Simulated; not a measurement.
All-electron atom: U32+ in [Kr] 4d10 4f14 (the NIST ground configuration).

Calculated with a radial shooting solver on a logarithmic mesh with Libxc functionals: non-relativistic Kohn-Sham, TPSS, spin-polarised, spherical densities, point nucleus; meta-GGA in the generalised Kohn-Sham scheme; relativity is left out, which matters for an element this heavy.

Energy parts (eV):
| part | energy |
|---|---|
| total | -685880.29 |
| kinetic | 685777.15 |
| electron-nucleus | -1568957.02 |
| Hartree | 208167.49 |
| exchange-correlation | -10867.91 |

Orbitals (lengths in bohr, moments of r in powers of bohr):
1s: occ. 2; eigenvalue (eV) -101455.6; <r^2> 0.0003607
2s: occ. 2; eigenvalue (eV) -18356.85; <r^2> 0.005535
2p: occ. 6; eigenvalue (eV) -17788.82; <r^2> 0.004065
3s: occ. 2; eigenvalue (eV) -5295.675; <r^2> 0.03325
3p: occ. 6; eigenvalue (eV) -5018.779; <r^2> 0.03033
3d: occ. 10; eigenvalue (eV) -4504.544; <r^2> 0.02293
4s: occ. 2; eigenvalue (eV) -1979.473; <r^2> 0.1459
4p: occ. 6; eigenvalue (eV) -1850.741; <r^2> 0.1458
4d: occ. 10; eigenvalue (eV) -1611.984; <r^2> 0.1429
4f: occ. 14; eigenvalue (eV) -1283.096; <r^2> 0.1294

The highest occupied level is 4f at -1283.1 eV. The density falls to 0.001 e/bohr^3 at r = 1.11 bohr. The electron density at the nucleus is 5.614e+05 e/bohr^3. For comparison, the ionisation energy in NIST's Atomic Spectra Database is 1210 eV (theoretical). In exact Kohn-Sham theory the highest level is minus the ionisation energy; the functional's error, spin-orbit coupling or QED terms that a run lacks, the filling of open shells and the uncertainty of a tabulated value can all part the two. Summed over all electrons, <r^2> = 4.921 bohr^2, which gives a Langevin (diamagnetic) susceptibility term of -3.9 x 10^-6 cm^3/mol. Virial ratio -V/T = 2.00015.

The run behind this took 0.19 s on one thread (processor not recorded).
